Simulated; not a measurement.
Reactions of CH9NO2Si2, SMILES `C[SiH2]N[SiH](O)O`.

Computed with an electronic-structure code on PBE0-D4/def2-TZVP structures; ΔE is electronic, products minus reactants. CCSD(T)/CBS adds triple-zeta CCSD(T) − MP2 to the extrapolated MP2 energy (def2 sets, frozen cores). This one scheme is used for every species. Functionals use def2-TZVPP. For As, Ga, Ge outer-core shells are correlated without core-valence functions, which leaves a few kJ/mol of doubt a bond. Scalar relativity is left out up to krypton. One conformer a species, not always the lowest.

| reaction | ωB97X-V (eV) | r2SCAN-D4 (eV) | PBE-D4 (eV) | MP2/CBS(def2) (eV) |
| --- | --- | --- | --- | --- |
| `C[SiH2]N[SiH](O)O` + `C[NH][ZnH]` → `C[SiH2][NH][ZnH]` + `CN[SiH](O)O` | -0.18 | -0.18 | -0.16 | -0.20 |
| `C[SiH2]N[SiH](O)O` → `C[SiH](O)N[SiH2]O` | 0.02 | 0.02 | 0.01 | 0.03 |
| `C[SiH2]N[SiH](O)O` + `[SiH3]C[AsH2]` → `C[SiH2]N[SiH2]O` + `O[SiH2]C[AsH2]` | 0.25 | 0.26 | 0.23 | 0.22 |
| `C[SiH2]N[SiH](O)O` + CH₃OH → `CO[SiH](O)O` + `C[SiH2]N` | -0.40 | -0.40 | -0.35 | -0.38 |
| `C[SiH2]N[SiH](O)O` + `O=C[SiH2]Cl` → `O=C[SiH](O)O` + `C[SiH2]N[SiH2]Cl` | -0.02 | 0.01 | -0.01 | -0.02 |
| `C[SiH2]N[SiH](O)O` + `[OH][Zn][CH2]Cl` → `O[SiH2]N[SiH](O)O` + `[CH3][Zn][CH2]Cl` | -0.54 | -0.56 | -0.52 | -0.55 |
| `C[SiH2]N[SiH](O)O` + `[SiH3][GeH3]` → `O[SiH](O)[SiH3]` + `C[SiH2][NH][GeH3]` | 1.03 | 1.10 | 1.00 | 1.09 |
| `C[SiH2]N[SiH](O)O` + `[CH3][Ga]([F])[F]` → `O[SiH](O)N[SiH2]F` + `[CH3][Ga]([CH3])[F]` | -0.53 | -0.54 | -0.51 | -0.63 |
| `C[SiH2]N[SiH](O)O` → `CN([SiH2]O)[SiH2]O` | 1.02 | 1.09 | 1.02 | 1.09 |
| `C[SiH2]N[SiH](O)O` + H₂O → `O[SiH2]N[SiH](O)O` + CH₄ | -1.23 | -1.26 | -1.15 | -1.20 |

Question: Give the CCSD(T)/CBS values in the same order. (Best estimate.)

Answer: Computed: -0.19, 0.04, 0.24, -0.37, 0.00, -0.53, 1.08, -0.61, 1.07, -1.18 eV.

Largest T1 diagnostic: 0.015, for `C[NH][ZnH]`.

Wall-clock times of runs on species here (3 to 15 atoms): PBE-D4/def2-TZVPP single point (26 runs), 0.25 to 14 s each on 2 to 4 threads, plus one NVIDIA H100 GPU for 6 of the runs; PBE0-D4/def2-TZVP vibrational analysis (17 runs), 0.8 s to 4.1 min each on 2 to 4 threads, plus one NVIDIA H100 GPU for one of the runs. They ran on various AMD EPYC, Arm Neoverse and Intel Xeon processors (where recorded). Some hosts and some GPUs were shared, and the program was a development build.
